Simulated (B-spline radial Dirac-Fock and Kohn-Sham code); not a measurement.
Calculated with a radial B-spline solver, using Dirac-Fock ΔSCF + Breit + QED. Free neutral atoms.

**Question.** Order these X-ray lines by photon energy, lowest first.
A. Rb Lβ7
B. Es Mζ1
C. Al Kα1
D. Er Mγ
E. Rh Lβ4
F. Rb Lη

**Answer.** C (1487.5 eV), F (1539.6 eV), D (1638.2 eV), A (1807.9 eV), E (2894.0 eV), B (3030.7 eV).
